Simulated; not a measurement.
Two structures of C₂H₇AlF₂, closed shell, reached by relaxing down either side of one saddle point (PBE0-D4/def2-TZVP). Energies are electronic, without zero-point energy. Computed with an electronic-structure code (basis: def2-TZVPP and def2-QZVPP); correlated methods freeze the cores. Extrapolation: Hartree–Fock as exp(−7.88 √X), correlation as X^−2.97. First:

```
12
angstrom
Al -0.1700 0.2006 0.2105
C 1.7446 0.2417 0.5311
C -1.0503 0.0155 -1.5103
F -1.1289 0.9232 1.4436
H -1.2782 -0.6901 1.8264
F -0.8665 -1.4070 1.3419
H 1.9881 0.1627 1.5940
H 2.1840 1.1764 0.1674
H 2.2577 -0.5718 0.0093
H -0.9302 0.9220 -2.1127
H -0.6265 -0.8083 -2.0926
H -2.1238 -0.1649 -1.4089
```

Second:

| atom | x (Å) | y (Å) | z (Å) |
| --- | --- | --- | --- |
| Al1 | -1.1242 | 0.3078 | 0.4384 |
| C2 | 1.6021 | -0.1887 | 0.7892 |
| C3 | -1.0837 | -0.0355 | -1.4586 |
| F4 | -1.0239 | 1.8409 | 1.0409 |
| H5 | 0.8731 | -0.9159 | 1.1627 |
| F6 | -1.5774 | -0.8565 | 1.5166 |
| H7 | 2.4694 | -0.2467 | 1.4462 |
| H8 | 1.2368 | 0.8427 | 0.8376 |
| H9 | 1.8883 | -0.4367 | -0.2310 |
| H10 | -0.4178 | 0.6575 | -1.9778 |
| H11 | -0.7610 | -1.0565 | -1.6745 |
| H12 | -2.0817 | 0.0878 | -1.8899 |

(1) Which bonds change from the first to the second?

(2) Give the saddle point's structure and its height above each. (To be estimated.)

T1 diagnostic: at most 0.012.

Results:

(1) C₂H₆AlF ([CH3][Al]([CH3])[F]) + HF → CH₃AlF₂ ([CH3][Al]([F])[F]) + CH₄; bonds formed: C2–H5; dative contacts that become bonds: Al1–F6; bonds broken: Al1–C2, H5–F6.

(2) The calculation gives: 32.6 kJ/mol above the first and 188.9 kJ/mol above the second (CCSD(T) at an estimated basis limit (MP2 extrapolated from triple and quadruple zeta, plus CCSD(T) − MP2 in triple zeta)).
```
12
angstrom
Al -0.4918 0.4193 0.2177
C 1.4375 0.0209 0.7595
C -1.1191 -0.0352 -1.5555
F -1.0822 1.7643 0.9852
H 0.2195 -0.8481 1.4389
F -0.7964 -1.0360 1.4726
H 1.8234 -0.5873 1.5940
H 1.8093 1.0253 0.9870
H 1.9532 -0.3558 -0.1275
H -0.7595 0.6824 -2.2994
H -0.7824 -1.0272 -1.8690
H -2.2115 -0.0224 -1.6035
```

Labels in which every atom is bracketed show which atoms are joined, not bond orders.

For scale, one of the runs: CCSD(T)/def2-TZVPP, 264 basis functions, launched by `dft run in.yaml --threads 8 --pin off --events-out ev --progress --plain --max-ram 19148MiB`. Hardware: 8 CPU threads of an Arm Neoverse V1, shared host. Wall time 2 min; peak host memory 6.7 GiB.
